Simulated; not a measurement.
Species: the plutonium ion Pu2+. Configuration: [Hg] 5f7 6p5 (not the ground configuration). Method: Dirac Kohn-Sham, SOGGA, spin-unpolarised, spherical densities, finite nucleus; open shells fill j = l - 1/2 first; Fermi nuclear charge, rms radius 5.8948 fm; computed with a radial shooting solver on a logarithmic mesh with Libxc functionals.

Normalised radial functions P(r) = r R(r) (large component), r in bohr:

r	5f5/2	5f7/2
0.0005347	0.0000	0.0000
0.0007305	0.0000	0.0000
0.001006	0.0000	0.0000
0.001374	0.0000	0.0000
0.001893	0.0000	0.0000
0.002586	0.0000	0.0000
0.003561	0.0000	0.0000
0.004865	0.0000	0.0000
0.006646	0.0000	0.0000
0.009152	0.0001	0.0001
0.0125	0.0003	0.0003
0.01722	0.0010	0.0008
0.02352	0.0029	0.0024
0.03239	0.0083	0.0071
0.04426	0.0215	0.0190
0.06046	0.0518	0.0469
0.08326	0.1154	0.1065
0.1137	0.2200	0.2063
0.1566	0.3544	0.3377
0.214	0.4392	0.4257
0.2947	0.3571	0.3566
0.4026	0.0449	0.0629
0.55	-0.4078	-0.3757
0.7575	-0.7842	-0.7523
1.035	-0.8886	-0.8709
1.425	-0.7552	-0.7562
1.947	-0.5270	-0.5414
2.681	-0.3015	-0.3208
3.663	-0.1415	-0.1578
5.004	-0.0496	-0.0588
6.891	-0.0105	-0.0135
9.414	-0.0012	-0.0017

5f5/2: eigenvalue -14.337 eV, 1 radial node at r = 0.416 bohr, <r> = 1.41 bohr, 90 % of the charge inside 2.34 bohr. 5f7/2: eigenvalue -13.365 eV, 1 radial node at r = 0.423 bohr, <r> = 1.47 bohr, 90 % of the charge inside 2.44 bohr.

The calculation behind this took 0.17 s on one thread (processor not recorded).
